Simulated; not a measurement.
Q: Pu XLIV, 51 electrons, occupied as [Kr] 4d10 4f5. All-electron calculation, Dirac Kohn-Sham, LB94 model potential, spin-unpolarised, spherical densities, finite nucleus; open shells fill j = l - 1/2 first; Fermi nuclear charge, rms radius 5.8948 fm. Program: a radial shooting solver on a logarithmic mesh with Libxc functionals. Some entries of the table are withheld. Estimate them.

| orbital | occ. | eigenvalue (eV) | <r^2> (bohr^2) |
|---|---|---|---|
| 1s1/2 | 2 | -124071.5 | 0.0002459 |
| 2s1/2 | 2 | -24864.54 | 0.003604 |
| 2p1/2 | 2 | -24104.00 | 0.002464 |
| 2p3/2 | 4 | -19810.69 | 0.003625 |
| 3s1/2 | 2 | -7664.328 | 0.02313 |
| 3p1/2 | 2 | -7310.820 | 0.02068 |
| 3p3/2 | 4 | -6307.051 | 0.02656 |
| 3d3/2 | 4 | -5740.032 | 0.01985 |
| 3d5/2 | 6 | -5538.185 | 0.02140 |
| 4s1/2 | 2 | -3168.326 | 0.09970 |
| 4p1/2 | 2 | -3007.675 | (1) |
| 4p3/2 | 4 | -2712.528 | (2) |
| 4d3/2 | 4 | (3) | 0.1134 |
| 4d5/2 | 6 | (4) | 0.1194 |
| 4f5/2 | 5 | -2079.986 | (5) |
| 4f7/2 | 0 | -2062.831 | (6) |

A: 
(1) 4p1/2 <r^2> (bohr^2): 0.09781
(2) 4p3/2 <r^2> (bohr^2): 0.1193
(3) 4d3/2 eigenvalue (eV): -2456.165
(4) 4d5/2 eigenvalue (eV): -2398.727
(5) 4f5/2 <r^2> (bohr^2): 0.1000
(6) 4f7/2 <r^2> (bohr^2): 0.1025

Timing: the run behind this took 0.12 s on one thread (processor not recorded).
